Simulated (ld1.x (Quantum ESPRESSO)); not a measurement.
# Pseudopotential generation for terbium: TM, PBEsol, fully relativistic.

terbium (Tb), norm-conserving Troullier–Martins (Kleinman–Bylander form), made with ld1.x (Quantum ESPRESSO) 7.5 (PBEsol, fully relativistic). Core [Kr] 4d10 4f8, reference 5s2 5p6 5d1 6s1.5 6p0.5. Waves: 5s (bound): rc 2.20 bohr; 5p (bound): rc 2.45 bohr; 5d (bound): rc 2.90 bohr. Local part: all-electron potential smoothed inside 1.65 bohr (lloc = -1). Core correction: Bessel-smoothed model core, default radius (core density twice the valence density).

Open shells are filled in proportion to 2j + 1 (rel_dist='average').

Occupied shells without a wave of their own: 6p, 6s. They enter only through the test configuration that unscreens the potential, and ld1.x also counts them in the model core charge.

Q: Is a potential produced?

A: No. ld1.x (Quantum ESPRESSO) 7.5 stopped with "run_pseudo: Errors in PS-KS equation": the pseudo-atom solver did not find the valence states with the expected number of nodes, which is the usual sign of a ghost state. Before that it printed "Warning: n=1, l=0 expected 0 nodes, found 1".

Timing: the calculation behind this lasted 1.1 s of wall time on one thread (processor not recorded).
